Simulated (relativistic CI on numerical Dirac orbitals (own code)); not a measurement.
Calculated at this level of theory: Dirac-Coulomb-Breit CI, separate exchange-only KLI orbitals for each configuration, model QED, unscaled Slater integrals (own radial code, finite nucleus).

The strongest absorption lines from the ground level of an ion, among the configurations computed and to levels below about 1050 eV (vacuum wavelength in nm, gf): 1.1965 (0.46), 2.3118 (3.9), 2.3436 (0.97), 2.4604 (1.2), 3.6332 (3.9), 3.9255 (1.1), 4.0367 (1.7), 4.1837 (0.71).

(1) Which ion is it?
A. Rn49+
B. Pa52+
C. Pa54+
D. Cm59+

## Answers

(1) C. Pa54+ has 37 electrons and the ground level 4s2 4p6 4d 2D_3/2; the strongest line goes to 4s2 4p6 4f 2F°_5/2. The pattern of lines fixes the number of electrons, and along that sequence the line energies rise steadily with the charge (about as its square where n changes within one kind of shell, about linearly where n is kept but much faster in heavy ions where fine structure, which grows about as Z⁴, sets the gap, and irregularly where shells cross), which fixes Z. Configurations outside the model, such as inner-shell arrays, can give stronger lines. At this charge energies of transitions that change n are usually good to better than 1 %, and those within a shell (Δn = 0) to a few per cent.

LS names give the leading component of a level, which can be under half, so a name can repeat, a term be missing and a line seem to break the LS rules.

Time and hardware: the run behind this took 1.5 s (wall time) on one thread of Arm Neoverse V2. The host was shared with other jobs, which can slow a run.
